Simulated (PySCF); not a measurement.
Ag(CO)Br: computed shieldings and shifts

Ag(CO)Br, CAgBrO, point group C∞v.

Cartesian coordinates in Å; atom numbers follow the order of the lines, from 1:
```xyz
4

Ag    0.025   -0.034   -0.691
C    -0.065    0.087    1.318
O    -0.106    0.148    2.443
Br    0.146   -0.201   -3.070
```

GIAO calculations in PySCF 2.14.0 with density-fitted response routines on the PBE0-D3(BJ)/def2-SVP structure: isolated species, scalar relativity only through the core potential, equivalent atoms averaged; basis pcSseg-1 (def2-TZVP on Ag).

Problem. Give the isotropic shieldings (ppm) with B3LYP, PBE0.

Solution. 
```csv
atoms,environment,B3LYP,PBE0
Br4,bromine bonded to Ag,2698,2780
O3,oxygen bonded to C,-48.1,-50.2
C2,"carbon bonded to Ag, O",11.7,13.5
HOMO–LUMO gap (eV),–,4.09,4.55
```

Problem. And the chemical shifts, against references computed in the same way?

Solution. 
| atoms | nucleus, reference | B3LYP | PBE0 |
| --- | --- | --- | --- |
| Br4 | 79Br, HBr | -153 | -196 |
| O3 | 17O, H2O | 382.1 | 384.8 |
| C2 | 13C, TMS | 167.6 | 170.9 |

Problem. Which part of the shielding of Br4 depends on the functional?

Solution. Diamagnetic: B3LYP 3122, PBE0 3122 ppm; paramagnetic: B3LYP -425, PBE0 -342 ppm. The diamagnetic part, set mainly by inner electrons, hardly moves; the paramagnetic part goes with low-lying magnetically allowed excitations and carries the spread.

Ag is described by an effective core potential, so it has no shielding of its own here; spin–orbit effects on the atoms bonded to it, which can be large, are absent, and the values of these neighbours are rough. Relativistic effects, spin–orbit coupling among them, are left out; they matter for Br and for the light atoms bonded to it. Unscaled 17O shifts of doubly bonded oxygen tend to come out too high, by tens of ppm or more. Experimental scales use liquid or dissolved standards, which lie at an offset from isolated H2O (liquid H2O: subtract about 36 ppm).

Wall-clock times with 4 atoms in the input: B3LYP/pcSseg-1 Ag:def2-TZVP NMR shielding, 10 s; PBE0/pcSseg-1 Ag:def2-TZVP NMR shielding, 13 s. They ran on one thread (processor not recorded). The times give a sense of scale, and aren't a controlled comparison.
